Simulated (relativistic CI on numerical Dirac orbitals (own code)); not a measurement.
Computed by Dirac-Coulomb-Breit CI, separate exchange-only KLI orbitals for each configuration, QED by a radiative potential, unscaled Slater integrals (own radial code, finite nucleus).

The strongest absorption lines from the ground level of an ion, among the configurations computed and to levels below about 63.9 eV (vacuum wavelength in Å, gf): 193.92 (0.2), 205.08 (0.57), 205.31 (0.62), 226.78 (1.2), 285.14 (1.5), 287.80 (1.6), 293.99 (0.66), 295.91 (0.18).

Question: Which ion is it?
A. Lv13+
B. Lv9+
C. Lv11+
D. Cn7+

Answer: C. Lv11+ has 105 electrons and the ground level 6s2 6p6 6d5 4P_5/2; the strongest line goes to 6s2 6p6 6d4 7p 2F°_7/2. The pattern of lines fixes the number of electrons, and along that sequence the line energies rise steadily with the charge (about as its square where n changes within one kind of shell, about linearly where n is kept but much faster in heavy ions where fine structure, which grows about as Z⁴, sets the gap, and irregularly where shells cross), which fixes Z. Configurations outside the model, such as inner-shell arrays, can give stronger lines. At this charge energies of transitions that change n are usually good to better than 1 %, and those within a shell (Δn = 0) to a few per cent. Terms inside the open d or f shell come out 10 to 20 % too wide with unscaled integrals. Levels and lines within the n = 5 or 6 shells can be off by up to 10 % or somewhat more, and those that change n by about 2 %, since core polarisation is missing.

LS names give the leading component of a level, which can be under half, so a name can repeat, a term be missing and a line seem to break the LS rules.

The calculation behind this took 3.7 s on one thread of Arm Neoverse N1. The host was shared, so the time is rough.
